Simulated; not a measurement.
The actinium ion Ac+, 88 electrons, occupied as [Rn] 7s1.5 7p0.5 (fractional occupations, a model configuration).

Calculated with a radial shooting solver on a logarithmic mesh with Libxc functionals: scalar-relativistic Kohn-Sham, LDA (Slater exchange, Perdew-Wang correlation), spin-polarised, spherical densities, finite nucleus; open shells are filled with parallel spins first (spin-orbit coupling, left out, can overturn this in heavy ions); Fermi nuclear charge, rms radius 5.6697 fm.

Energy parts (Ry):
| part | energy |
|---|---|
| total | -51356.3981 |
| kinetic | 59532.4069 |
| electron-nucleus | -129243.6234 |
| Hartree | 19217.7504 |
| exchange-correlation | -862.9319 |

Orbitals (lengths in bohr, moments of r in powers of bohr; <r^-3> diverges for s and p1/2):
orbital,occ.,eigenvalue (Ry),<r^-3>,<r^4>,<r^2>
1s up,1,-7858.275,-,2.339e-07,0.0002876
1s down,1,-7858.274,-,2.339e-07,0.0002876
2s up,1,-1451.464,-,0.00003254,0.004316
2s down,1,-1451.464,-,0.00003254,0.004316
2p up,3,-1220.276,41270,0.00002866,0.003793
2p down,3,-1220.276,41270,0.00002866,0.003793
3s up,1,-362.3819,-,0.001152,0.02765
3s down,1,-362.3815,-,0.001152,0.02765
3p up,3,-297.6044,9878,0.001341,0.02928
3p down,3,-297.6041,9878,0.001341,0.02928
3d up,5,-238.2252,1131,0.001032,0.02432
3d down,5,-238.2249,1131,0.001032,0.02432
4s up,1,-90.40512,-,0.02381,0.1289
4s down,1,-90.40466,-,0.02381,0.1289
4p up,3,-69.20098,2550,0.03263,0.1494
4p down,3,-69.20049,2550,0.03263,0.1494
4d up,5,-46.81305,263.9,0.04167,0.1641
4d down,5,-46.81251,263.9,0.04167,0.1641
4f up,7,-22.70911,57.71,0.05187,0.1688
4f down,7,-22.70855,57.71,0.05187,0.1688
5s up,1,-19.87411,-,0.4571,0.5697
5s down,1,-19.87302,-,0.4570,0.5697
5p up,3,-13.44891,575.1,0.7590,0.7267
5p down,3,-13.44760,575.2,0.7588,0.7266
5d up,5,-6.47108,46.78,1.688,1.050
5d down,5,-6.46916,46.80,1.687,1.050
6s up,1,-3.56674,-,11.52,2.834
6s down,1,-3.56263,-,11.48,2.830
6p up,3,-2.04631,91.61,27.46,4.296
6p down,3,-2.03938,92.09,27.01,4.269
7s up,1,-0.73682,-,406.6,16.84
7s down,0.5,-0.70360,-,411.2,16.85
7p up,0.5,-0.45275,12.57,1104,27.75
7p down,0,-0.42150,12.01,1201,28.77

The highest occupied level is 7p up at -6.160 eV. The density falls to 0.001 e/bohr^3 at r = 5.24 bohr.

Cost: the calculation behind this took 0.34 s (wall time) on one thread (processor not recorded).
